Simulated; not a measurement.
Reactions of CH₉FSi₃ (`FC[SiH]([SiH3])[SiH3]`).

Isolated molecules relaxed with PBE0-D4/def2-TZVP; ΔE leaves out vibrations. CBS: MP2 limit from def2 TZ/QZ plus the TZ coupled-cluster correction, frozen cores. This one scheme is used for every species. Functionals use def2-TZVPP. B3LYP here is the variant with VWN-RPA as its local correlation; programs differ in this. def2 core potentials past Kr. For Cd, In, Se outer-core shells are correlated without core-valence functions, which leaves a few kJ/mol of doubt a bond. Scalar relativity is left out up to krypton. Each species was taken in one conformer, which may not be the lowest.

| reaction | B3LYP-D4 (kJ/mol) | HF/CBS(def2) (kJ/mol) | CCSD(T)/CBS(def2) (kJ/mol) |
| --- | --- | --- | --- |
| `FC[SiH]([SiH3])[SiH3]` + `CC[SeH]` → `CC[Se][SiH3]` + `FC[SiH2][SiH3]` | -49 | -62 | -53 |
| `FC[SiH]([SiH3])[SiH3]` + `CC(=O)O` → `CC(=O)O[SiH3]` + `FC[SiH2][SiH3]` | -71 | -98 | -73 |
| `FC[SiH]([SiH3])[SiH3]` + `[CH3][In]([NH2])[OH]` → `[CH3][In]([NH2])[O][SiH3]` + `FC[SiH2][SiH3]` | -103 | -138 | -105 |
| `FC[SiH]([SiH3])[SiH3]` + `OCCCF` → `FCCCOCF` + `[SiH3][SiH2][SiH3]` | 3 | -5 | 6 |
| `FC[SiH]([SiH3])[SiH3]` + `[OH][Cd][OH]` → `[OH][Cd][O][SiH3]` + `FC[SiH2][SiH3]` | -97 | -139 | -99 |
| `FC[SiH]([SiH3])[SiH3]` + `OBOCF` → `FCOBO[SiH3]` + `FC[SiH2][SiH3]` | -78 | -111 | -79 |
| `FC[SiH]([SiH3])[SiH3]` + `OBCF` → `OB([SiH3])CF` + `FC[SiH2][SiH3]` | 26 | 24 | 26 |
| `FC[SiH]([SiH3])[SiH3]` + `N=CCl` → `FC/N=C/Cl` + `[SiH3][SiH2][SiH3]` | 2 | -7 | 5 |

Largest T1 diagnostic: 0.017, for `[OH][Cd][OH]`.

Wall times of runs on species here (5 to 15 atoms): PBE0-D4/def2-TZVPP single point (19 runs), 0.5 to 3.8 s each on 2 to 4 threads, plus one NVIDIA H100 GPU for 3 of the runs; CCSD(T)/def2-TZVPP single point (19 runs), 4 s to 5.8 min each on 2 to 4 threads, plus one NVIDIA H100 GPU for 3 of the runs. They ran on various AMD EPYC, Arm Neoverse and Intel Xeon processors (where recorded). Some hosts and some GPUs were shared, so the times are rough. The program was a development build.
